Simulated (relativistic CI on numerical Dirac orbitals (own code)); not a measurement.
# Electric-dipole transitions in Fm XCIV

Calculated at this level of theory: Dirac-Coulomb-Breit CI, orbitals from a KLI potential per configuration, a model potential for QED, unscaled Slater integrals (own radial code, finite nucleus).

Configurations in the expansion (outside the closed core 1s2): 2s2 2p3, 2s 2p4, 2p5, 2s2 2p2 3s, 2s2 2p2 3p, 2s2 2p2 3d, 2p4 3s, 2p4 3p, 2p4 3d, 2s 2p3 3s, 2s 2p3 3p, 2s 2p3 3d, 2s2 2p2 4s, 2s2 2p2 4p, 2s2 2p2 4d, 2s2 2p2 4f. Levels of other configurations are missing.

| λ vac (Å) | Lower | Upper | A (s⁻¹) | log gf | S velocity/length |
| --- | --- | --- | --- | --- | --- |
| 0.5126 | 2s2 2p3 2D°_5/2 [3] | 2s2 2p2 4d 2F_7/2 [159] | 3.61e+15 | 0.06 | 0.99 |
| 0.5138 | 2s2 2p3 2P°_3/2 [1] | 2s2 2p2 4d 2D_5/2 [55] | 2.30e+15 | -0.26 | 0.99 |
| 0.5160 | 2s2 2p3 4S°_3/2 [2] | 2s2 2p2 3d 2D_3/2 [148] | 4.23e+15 | -0.17 | 0.99 |
| 0.5162 | 2s2 2p3 2P°_1/2 [4] | 2s2 2p2 3d 2D_3/2 [153] | 4.28e+15 | -0.16 | 0.99 |
| 0.5164 | 2s2 2p3 2D°_5/2 [3] | 2s2 2p2 3d 2F_5/2 [147] | 2.44e+15 | -0.23 | 0.99 |
| 0.5165 | 2s2 2p3 2D°_5/2 [3] | 2s2 2p2 3d 2F_7/2 [145] | 4.93e+15 | 0.20 | 1.00 |
| 0.5181 | 2s2 2p3 2P°_3/2 [1] | 2s2 2p2 3d 2P_1/2 [53] | 7.06e+15 | -0.25 | 0.99 |
| 0.5185 | 2s2 2p3 2P°_3/2 [1] | 2s2 2p2 3d 2D_3/2 [52] | 6.41e+15 | 0.01 | 0.99 |
| 0.5186 | 2s2 2p3 2P°_3/2 [1] | 2s2 2p2 3d 2D_5/2 [50] | 6.82e+15 | 0.22 | 1.00 |
| 0.5188 | 2s 2p4 4P_5/2 [5] | 2s 2p3 3d 4F°_7/2 [200] | 5.04e+15 | 0.21 | 0.99 |
| 0.5198 | 2s 2p4 4P_5/2 [5] | 2s 2p3 3d 4G°_7/2 [192] | 2.34e+15 | -0.12 | 0.99 |
| 0.5508 | 2s2 2p3 2D°_5/2 [3] | 2s 2p3 3p 2F_7/2 [104] | 2.04e+15 | -0.13 | 0.99 |
| 0.5515 | 2s2 2p3 2P°_3/2 [1] | 2s 2p3 3p 2D_5/2 [33] | 2.09e+15 | -0.24 | 0.99 |
| 0.6764 | 2s 2p4 4P_5/2 [5] | 2s 2p3 3d 2F°_7/2 [85] | 1.48e+15 | -0.09 | 0.99 |
| 0.6780 | 2s2 2p3 2P°_3/2 [8] | 2s2 2p2 3d 2P_3/2 [195] | 7.10e+15 | 0.29 | 0.99 |
| 0.6780 | 2s2 2p3 4S°_3/2 [2] | 2s2 2p2 3d 2D_5/2 [66] | 4.24e+15 | 0.24 | 1.00 |
| 0.6781 | 2s2 2p3 2P°_3/2 [8] | 2s2 2p2 3d 2D_5/2 [194] | 5.68e+15 | 0.37 | 1.00 |
| 0.6786 | 2s2 2p3 2D°_5/2 [3] | 2s2 2p2 3d 2F_7/2 [67] | 8.26e+15 | 0.66 | 1.00 |
| 0.6789 | 2s2 2p3 4S°_3/2 [2] | 2s2 2p2 3d 2P_3/2 [63] | 2.91e+15 | -0.09 | 0.99 |
| 0.6789 | 2s2 2p3 4S°_3/2 [2] | 2s2 2p2 3d 2F_5/2 [62] | 3.10e+15 | 0.11 | 1.00 |
| 0.6796 | 2s2 2p3 2D°_5/2 [3] | 2s 2p3 3p 4P_5/2 [64] | 1.35e+15 | -0.25 | 0.98 |
| 0.6796 | 2s2 2p3 2D°_5/2 [3] | 2s2 2p2 3d 2F_5/2 [62] | 1.48e+15 | -0.21 | 1.00 |
| 0.6808 | 2s 2p4 4P_5/2 [5] | 2s 2p3 3d 4D°_7/2 [82] | 7.02e+15 | 0.59 | 1.00 |
| 0.6808 | 2s2 2p3 2P°_3/2 [1] | 2s2 2p2 3d 2D_5/2 [18] | 5.20e+15 | 0.34 | 1.00 |
| 0.6809 | 2s 2p4 4P_5/2 [5] | 2s 2p3 3d 2D°_5/2 [81] | 3.94e+15 | 0.22 | 0.99 |
| 0.6813 | 2s2 2p3 2P°_1/2 [4] | 2s2 2p2 3d 2P_1/2 [69] | 5.20e+15 | -0.14 | 0.99 |
| 0.6814 | 2s2 2p3 2P°_1/2 [4] | 2s2 2p2 3d 2D_3/2 [68] | 5.08e+15 | 0.15 | 0.99 |
| 0.6817 | 2s 2p4 2S_1/2 [6] | 2s 2p3 3d 2P°_3/2 [87] | 3.49e+15 | -0.01 | 0.99 |
| 0.6820 | 2s 2p4 2P_3/2 [7] | 2s 2p3 3d 2D°_5/2 [86] | 7.38e+15 | 0.49 | 1.00 |
| 0.6855 | 2s 2p4 2S_1/2 [6] | 2s 2p3 3d 2P°_1/2 [84] | 5.12e+15 | -0.14 | 0.99 |
| 1.8225 | 2s2 2p3 2D°_5/2 [3] | 2s 2p4 2D_3/2 [12] | 3.94e+14 | -0.11 | 0.99 |
| 1.8308 | 2s2 2p3 2P°_3/2 [1] | 2s 2p4 2P_3/2 [7] | 4.81e+14 | -0.01 | 1.02 |
| 1.8451 | 2s2 2p2 3d 2D_5/2 [18] | 2s 2p3 3d 2F°_7/2 [85] | 3.57e+14 | 0.16 | 1.04 |
| 1.8474 | 2s 2p4 2P_3/2 [7] | 2p5 2P°_3/2 [13] | 4.71e+14 | -0.02 | 1.00 |
| 1.8557 | 2s2 2p3 2D°_5/2 [3] | 2s 2p4 2D_5/2 [10] | 2.21e+14 | -0.16 | 1.01 |
| 1.9144 | 2s2 2p2 3p 2F°_7/2 [42] | 2s2 2p2 4d 2G_9/2 [157] | 5.31e+14 | 0.46 | 1.00 |
| 1.9219 | 2s2 2p2 3p 2P°_3/2 [16] | 2s2 2p2 4d 2D_5/2 [55] | 5.39e+14 | 0.25 | 0.99 |
| 1.9498 | 2s2 2p2 3d 4F_5/2 [46] | 2s2 2p2 4f 4G°_7/2 [161] | 7.20e+14 | 0.52 | 0.99 |
| 1.9500 | 2s2 2p2 3d 2G_7/2 [49] | 2s2 2p2 4f 2H°_9/2 [167] | 1.04e+15 | 0.77 | 1.00 |
| 1.9538 | 2s2 2p2 3d 2D_3/2 [17] | 2s2 2p2 4f 2F°_5/2 [56] | 1.00e+15 | 0.54 | 0.99 |
| 2.0496 | 2s2 2p2 3d 2G_9/2 [61] | 2s2 2p2 4f 2H°_11/2 [178] | 1.07e+15 | 0.91 | 1.00 |
| 2.0530 | 2s2 2p2 3d 4D_7/2 [60] | 2s2 2p2 4f 4G°_9/2 [174] | 6.84e+14 | 0.64 | 1.00 |
| 2.0603 | 2s2 2p2 3d 2D_5/2 [18] | 2s2 2p2 4f 2F°_7/2 [57] | 1.05e+15 | 0.73 | 0.99 |
| 2.0626 | 2s2 2p2 3d 2F_7/2 [67] | 2s2 2p2 4f 2G°_9/2 [176] | 8.17e+14 | 0.72 | 1.00 |
| 6.3650 | 2s2 2p2 3s 2D_5/2 [23] | 2s2 2p2 3p 2F°_7/2 [42] | 3.69e+13 | 0.25 | 1.04 |

Terms are leading LS components. Brackets give the number of a level in order of energy, since labels repeat. The list gives strong lines, with weight on those to low levels, among the lowest 200 of 359 levels, so that lines to higher ones, which can be the strongest, are missing. Levels whose partners in the same complex of configurations lie outside the list can be far off, and so can their lines. Rates are taken at the computed energies, electric ones in the length gauge. A velocity-to-length ratio far from 1 marks an uncertain rate.

At this charge energies of transitions that change n are usually good to better than 1 %, and those within a shell (Δn = 0) to a few per cent.

LS names give the leading component of a level, which can be under half, so a name can repeat, a term be missing and a line seem to break the LS rules.

Time and hardware: the calculation behind this took 1.1 s of wall time on one thread (processor not recorded).
